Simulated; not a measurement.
`C=C(C)B(F)Cl` + `C#CC[SiH3]` → `FB(Cl)C[SiH3]` + `C#CC(=C)C`  (formal exchange of groups at a B–C bond)

Gas-phase electronic energies from the program, PBE0-D4/def2-TZVP geometries. CBS: MP2 limit from def2 TZ/QZ plus the TZ coupled-cluster correction, frozen cores. DFT in def2-TZVPP. B3LYP here is the variant with VWN-RPA as its local correlation; programs differ in this. Each species was taken in one conformer, which may not be the lowest.

`C=C(C)B(F)Cl`:

Z-matrix (Å, degrees):
```
C
C 1 1.498
H 1 1.093 2 111.0
H 1 1.093 2 111.0 3 118.0
H 1 1.091 2 111.4 3 -121.0
B 2 1.548 1 120.7 3 -58.9
C 2 1.337 1 122.2 3 121.1
F 6 1.321 2 121.4 1 179.9
Cl 6 1.759 2 122.0 1 -0.1
H 7 1.084 2 121.4 1 180.0
H 7 1.087 2 121.8 1 -0.0
```

`C#CC[SiH3]`:

Cartesian coordinates in Å:
```
C 1.000 1.081 1.861
C 0.420 0.252 1.212
C -0.270 -0.705 0.378
Si -0.383 -0.087 -1.407
H 1.511 1.806 2.448
H 0.250 -1.669 0.385
H -1.282 -0.885 0.753
H 0.982 0.115 -1.954
H -1.131 1.194 -1.446
H -1.097 -1.101 -2.229
```

`FB(Cl)C[SiH3]`:

```xyz
10

F     2.339    0.017    0.767
B     1.456    0.456   -0.112
Cl    2.026    0.656   -1.766
C    -0.008    0.726    0.290
Si   -1.101   -0.788   -0.002
H    -0.081    0.969    1.354
H    -0.447    1.534   -0.300
H    -2.477   -0.499    0.475
H    -1.142   -1.114   -1.450
H    -0.564   -1.956    0.744
```

`C#CC(=C)C`:

Cartesian coordinates in Å:
```
C -0.608 2.348 0.350
C -0.297 1.187 0.300
C 0.066 -0.187 0.181
C 0.354 -0.913 1.263
C 0.100 -0.742 -1.212
H -0.881 3.375 0.410
H 0.629 -1.957 1.172
H 0.320 -0.483 2.256
H 0.809 -0.186 -1.830
H -0.880 -0.649 -1.687
H 0.389 -1.793 -1.203
```

Question: Is it downhill or uphill in electronic energy at CCSD(T)/CBS, and by how much? (Estimate.)

Answer: the program gave: Downhill: ΔE = -18.6 kJ/mol.

Question: What do these levels give: PBE-D4, B3LYP-D4, ωB97X-V, PBE, r2SCAN, HF/def2-TZVPP, MP2/def2-TZVPP, CCSD(T)/def2-TZVPP, HF/def2-QZVPP, MP2/def2-QZVPP, MP2/CBS(def2), CCSD/CBS(def2)? (Best estimate.)

Answer: the program gave: PBE-D4 -21.8, B3LYP-D4 -18.9, ωB97X-V -16.5, PBE -22.1, r2SCAN -22.5, HF/def2-TZVPP -13.7, MP2/def2-TZVPP -21.0, CCSD(T)/def2-TZVPP -18.8, HF/def2-QZVPP -13.8, MP2/def2-QZVPP -21.0, MP2/CBS(def2) -20.8, CCSD/CBS(def2) -17.5 kJ/mol.

Largest T1 diagnostic among the species: 0.012.

In def2-TZVPP, CCSD(T) changes the Hartree–Fock value by −5.2 kJ/mol (the triples alone add −1.1 kJ/mol) and MP2 changes it by −7.4 kJ/mol.

Wall-clock times of runs on species here (10 to 11 atoms): PBE-D4/def2-TZVPP single point (4 runs), 1.1 to 4.3 s each; PBE0-D4/def2-TZVPP single point (4 runs), 1.2 to 4 s each; wB97X-V/def2-TZVPP single point (4 runs), 3 to 11 s each; MP2/def2-QZVPP single point (4 runs), 12 to 37 s each; CCSD(T)/def2-TZVPP single point (4 runs), 52 s to 5.2 min each; PBE0-D4/def2-TZVP vibrational analysis (3 runs), 1.9 to 4.1 min each. They ran on 2 to 4 threads of various AMD EPYC, Arm Neoverse and Intel Xeon processors (where recorded). Some hosts were shared, so the times are rough. The program was a development build.
